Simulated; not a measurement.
Results at the PBE0-D4/def2-TZVP geometry: LUMO energy (B3LYP/def2-TZVPP) -0.88 eV; LUMO energy (ωB97M-V/def2-TZVPP) 1.28 eV; HOMO–LUMO gap (PBE0/def2-TZVPP) 7.29 eV.

(1) Which molecule gave them?
A. `C=CB(C)Cl`
B. `ClC1BCC1`
C. `C/C=C\BCl`
D. `C[C@@]1(F)C[C@H]1F`

Answers

(1) B. The others give `C[C@@]1(F)C[C@H]1F`: 1.09, 2.96, 9.38; `C/C=C\BCl`: -2.10, 0.10, 6.04; `C=CB(C)Cl`: -2.02, 0.24, 6.41.

B3LYP here is the variant with VWN-RPA as its local correlation; programs differ in this.

Wall-clock time of a run on species here: PBE0-D4/def2-TZVP vibrational analysis, 2 min. It ran on 4 threads of Arm Neoverse V2. Shared host; development build.
